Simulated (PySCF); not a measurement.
Compound: C7H9N (charge +1 and doublet state).
Atom-mapped SMILES: `[CH3:1][CH2:2][C:3]1=[CH:4][CH:5]=[N:6][CH:7][CH+:8]1` (hydrogens: H9, H10, H11 on C1; H12, H13 on C2; H14 on C4; H15 on C5; H16 on C7; H17 on C8)

Geometry (PBE0-D3(BJ)/def2-SVP, Å), atoms numbered from 1 in this order:
```
atom  x, y, z in Å
C1     2.2641   -0.0822    0.6116
C2     1.3873   -0.3283   -0.6173
C3    -0.0653   -0.0841   -0.3346
C4    -0.7194    1.0498   -0.8406
C5    -2.0676    1.2738   -0.5416
N6    -2.6145    0.3636    0.2201
C7    -2.1368   -0.7315    0.7556
C8    -0.7915   -0.9764    0.4738
H9     2.0039   -0.7566    1.4413
H10    3.3181   -0.2587    0.3560
H11    2.1718    0.9530    0.9710
H12    1.7085    0.3164   -1.4480
H13    1.5039   -1.3695   -0.9597
H14   -0.2050    1.7783   -1.4726
H15   -2.6553    2.1296   -0.8920
H16   -2.7803   -1.3749    1.3656
H17   -0.3359   -1.8782    0.8915
```

The hyperfine couplings belong to this conformer and change with its torsions.

Computed with PySCF, UKS B3LYP, IGLO-III on C N, pcH-1 on H, non-relativistic, mean-field spin-orbit, GIAO. Isolated species at its PBE0-D3(BJ)/def2-SVP geometry (one conformer only). Stability of the SCF solution: not tested.

(1) Where do the isotropic ENDOR lines of C4/C8, C5/C7, C3, C2, C1, N6, H15/H16, H14/H17, H12/H13 and H9/H10/H11 fall at 336.4 mT, to first order?

(2) Which pairs are centred on the nuclear Larmor frequency, and which on half the coupling?

(3) At what field would the lower line of C1 fall to zero frequency?

## Answers

(1) ν± = |νn ± a/2|, one line for each electron-spin manifold; νn = |g_N| × 7.62259 MHz/T × B.

| nuclei | isotope | g_N | νn (MHz) | a_iso (MHz) | lower line (MHz) | upper line (MHz) |
| --- | --- | --- | --- | --- | --- | --- |
| C4/C8 | 13C | 1.4048 | 3.60 | 35.84 | 14.32 | 21.52 |
| C5/C7 | 13C | 1.4048 | 3.60 | -13.44 | 3.12 | 10.32 |
| C3 | 13C | 1.4048 | 3.60 | -9.54 | 1.17 | 8.37 |
| C2 | 13C | 1.4048 | 3.60 | 6.35 | 0.43 | 6.78 |
| C1 | 13C | 1.4048 | 3.60 | -2.26 | 2.47 | 4.73 |
| N6 | 14N | 0.4038 | 1.04 | 113.11 | 55.52 | 57.59 |
| H15/H16 | 1H | 5.5857 | 14.32 | 92.81 | 32.08 | 60.73 |
| H14/H17 | 1H | 5.5857 | 14.32 | 34.72 | 3.03 | 31.68 |
| H12/H13 | 1H | 5.5857 | 14.32 | -1.79 | 13.43 | 15.22 |
| H9/H10/H11 | 1H | 5.5857 | 14.32 | 0.73 | 13.96 | 14.69 |

The rows for 13C, of low natural abundance, apply to labelled samples.

(2) Centred on νn, since |a| < 2νn: C2, C1, H12/H13 and H9/H10/H11. Centred on |a|/2 and split by 2νn: C4/C8, C5/C7, C3, N6, H15/H16 and H14/H17.

(3) Where νn = |a|/2, that is B = 1.13 MHz/(1.4048 × 7.62259 MHz/T) = 105 mT, as far as first order holds there.

Means are taken over nuclei equivalent by connectivity, which assumes that they swap fast.

The SMILES draws the unpaired electron on C7; the largest computed Mulliken spin population is on N6 (0.82 against -0.02).

Cost: the PySCF run behind this (17 atoms in its input) took 1.9 min of wall time on one thread (processor not recorded).
